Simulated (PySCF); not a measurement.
Isomers of C2H11NSi2, one conformer each; single-point electronic energies without zero-point terms and without any empirical dispersion term.

Level: PBE0/pcSseg-1 in PySCF, non-relativistic, each on one gas-phase PBE0-D3(BJ)/def2-SVP geometry that isn't relaxed in the solvent. The solvent is an IEF-PCM continuum (van der Waals radii × 1.2). Specific hydrogen bonds and non-electrostatic terms are outside this model.

```tsv
isomer	relative energy, gas (kcal/mol)	dipole (D)
`CC[SiH2]N[SiH3]`	0.0	1.24
`C[SiH](C)[SiH2]N`	0.6	1.48
`CC[Si@@H](N)[SiH3]`	9.9	1.43
`CC[SiH2][SiH2]N`	11.4	1.52
`CN[SiH2]C[SiH3]`	15.9	1.10
`CN[SiH2][SiH2]C`	16.5	1.28
`CN(C)[SiH2][SiH3]`	30.5	1.11
```

Question: How do the relative energies look in benzene (ε = 2.271)?

Answer: 
```json
{"isomer": "`CC[SiH2]N[SiH3]`", "relative energy, solvent (kcal/mol)": "0.1", "E(solvent) − E(gas) (kcal/mol)": "-0.9", "dipole in solvent (D)": "1.40"}
{"isomer": "`C[SiH](C)[SiH2]N`", "relative energy, solvent (kcal/mol)": "0.0", "E(solvent) − E(gas) (kcal/mol)": "-1.7", "dipole in solvent (D)": "1.68"}
{"isomer": "`CC[Si@@H](N)[SiH3]`", "relative energy, solvent (kcal/mol)": "9.4", "E(solvent) − E(gas) (kcal/mol)": "-1.5", "dipole in solvent (D)": "1.58"}
{"isomer": "`CC[SiH2][SiH2]N`", "relative energy, solvent (kcal/mol)": "11.0", "E(solvent) − E(gas) (kcal/mol)": "-1.4", "dipole in solvent (D)": "1.69"}
{"isomer": "`CN[SiH2]C[SiH3]`", "relative energy, solvent (kcal/mol)": "16.0", "E(solvent) − E(gas) (kcal/mol)": "-1.0", "dipole in solvent (D)": "1.20"}
{"isomer": "`CN[SiH2][SiH2]C`", "relative energy, solvent (kcal/mol)": "16.5", "E(solvent) − E(gas) (kcal/mol)": "-1.0", "dipole in solvent (D)": "1.43"}
{"isomer": "`CN(C)[SiH2][SiH3]`", "relative energy, solvent (kcal/mol)": "31.0", "E(solvent) − E(gas) (kcal/mol)": "-0.6", "dipole in solvent (D)": "1.21"}
```

`C[SiH](C)[SiH2]N` becomes the lowest. Conformers: `[CH3:1][CH2:2][SiH2:3][NH:4][SiH3:5]` with C1–C2–Si3–N4 179°, C2–Si3–N4–Si5 120°; `[CH3:1][SiH:2]([CH3:3])[SiH2:4][NH2:5]` with C1–Si2–Si4–N5 60°, Si2–Si4–N5–H -169° and 55°; `[CH3:1][CH2:2][Si@@H:3]([NH2:4])[SiH3:5]` with C1–C2–Si3–N4 60°, C2–Si3–N4–H -59° and 165°; `[CH3:1][CH2:2][SiH2:3][SiH2:4][NH2:5]` with C1–C2–Si3–Si4 52°, C2–Si3–Si4–N5 36°, Si3–Si4–N5–H 52° and -171°; `[CH3:1][NH:2][SiH2:3][CH2:4][SiH3:5]` with C1–N2–Si3–C4 -64°, N2–Si3–C4–Si5 -42°; `[CH3:1][NH:2][SiH2:3][SiH2:4][CH3:5]` with C1–N2–Si3–Si4 -166°, N2–Si3–Si4–C5 60°; `[CH3:1][N:2]([CH3:3])[SiH2:4][SiH3:5]` with C1–N2–Si4–Si5 78°. The gains span 1.1 kcal/mol, the gas-phase energies 30.5 kcal/mol.

Run times: 14 timed runs behind this (PBE0/pcSseg-1 NMR shielding; inputs of 16 atoms) needed 12 to 31 s of wall time each (median 16 s), on one thread of various Arm Neoverse processors. The hosts were shared with other jobs, which can slow a run.
